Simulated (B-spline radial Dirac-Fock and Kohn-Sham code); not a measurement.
Auger decay of the L3 hole in Th²⁺

System: thorium as Th²⁺, configuration [Rn] 5f1 6d1.

Calculated with a radial atomic solver, using a relativistic independent-particle model: LDA orbitals of the hole state, radiative multipoles to third order, Auger rates from the Coulomb interaction with a continuum orbital, Dirac-Fock energies. Kinetic energies are configuration averages from the vacuum level; the two-hole energies are estimated from single-hole states.

```
transition  kinetic energy (eV)  width (meV)  share (%)
   L3-M1M3               6965.8          136        3.0
   L3-M2M3               7307.0          233        5.2
   L3-M1M5               7669.8         33.6        0.8
   L3-M2M5               8017.0         93.4        2.1
   L3-M3M3               8094.4          265        5.9
   L3-M3M4               8648.6          301        6.7
   L3-M3M5               8813.8          389        8.7
   L3-M4M4               9198.8         42.7        1.0
   L3-M4M5               9357.3          824       18.4
   L3-M5M5               9519.7          517       11.5
   L3-M2N3              10427.1         39.4        0.9
   L3-M3N1              10846.2         35.8        0.8
   L3-M3N2              11003.8         55.5        1.2
   L3-M3N3              11213.0          109        2.4
   L3-M3N4              11465.8         67.0        1.5
   L3-M3N5              11504.8         84.8        1.9
   L3-M4N3              11771.6         46.6        1.0
   L3-M5N3              11930.7         68.5        1.5
   L3-M4N5              12064.0          129        2.9
   L3-M5N4              12184.0          158        3.5
   L3-M5N5              12224.0          187        4.2
   L3-M5N6              12559.0         44.0        1.0
   L3-M5N7              12570.3         38.0        0.9
   L3-M5O5              12840.1         33.6        0.8
```

The listed channels hold 88 % of the non-radiative rate. Summed by principal shells, of 4.48 eV in all: LMM 64.1 %, LMN 27.0 %, LMO 4.8 %, LNN 2.6 %, LNO 1.0 %, LMP 0.4 %.
